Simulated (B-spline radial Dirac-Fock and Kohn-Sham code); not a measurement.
## Run log: Hs⁷⁺

ΔSCF core binding energies without Breit or QED terms, calculated with a radial finite-basis atomic code. Keys: rel is the Hamiltonian (dirac, or spin-free x2c and nr, where L3 and M5 stand for the whole 2p and 3d shells), method is hf or an exchange,correlation pair (spin-unpolarised, also for the hole states), nuc the nuclear model, radius_factor scales its radius, rmax is the box in bohr, h the logarithmic mesh step, order the B-spline order, points the quadrature points per cell, c_factor scales the speed of light, and damp, ndamp, maxit and tol steer the iteration. The run stops when the commutator error falls below 10·tol·max(1, Z/10), or the numerical noise floor, and the energy has settled to about 1e-8 Ha; the virial ratio is −V/T.

Input (task.json):

```json
{"items": [{"Z": 108, "q": 7, "cfg": [[1, 0, 2], [2, 0, 2], [2, 1, 6], [3, 0, 2], [3, 1, 6], [3, 2, 10], [4, 0, 2], [4, 1, 6], [4, 2, 10], [4, 3, 14], [5, 0, 2], [5, 1, 6], [5, 2, 10], [5, 3, 14], [6, 0, 2], [6, 1, 6], [6, 2, 1]], "A": 269, "rrms": 5.9666, "do": "settings", "holes": ["K", "L3", "M5"],
  "settings": [{"rel": "dirac", "method": "hf", "nuc": "fermi", "radius_factor": 1.2, "rmax": 80.0, "h": 0.12, "order": 8, "points": 10, "c_factor": 1.0, "maxit": 60, "damp": 0.5, "ndamp": 3, "tol": 1e-08}]}]}
```

Command: `python xray2_run.py task.json out`

Ground-state iterations:

```
iter   energy (Ha)        error
   1   -42771.81843538  3.07e+00
   2   -42794.07420873  3.83e-01
   3   -42801.94703818  9.62e-02
   4   -42802.35605415  3.55e-02
   5   -42802.39870055  8.36e-03
   6   -42802.40237246  2.94e-03
   7   -42802.40283224  4.29e-04
   8   -42802.40284548  7.54e-05
   9   -42802.40284581  2.12e-06
  10   -42802.40284581  1.72e-07
```

The ground state converged in 10 iterations, with total energy -42802.40285 Ha, virial ratio 1.73156 and highest orbital energy -88.29 eV. ΔSCF binding energies: K (1s) 174199.1 eV, L3 (2p3/2) 25191.8 eV, M5 (3d5/2) 5692.4 eV.
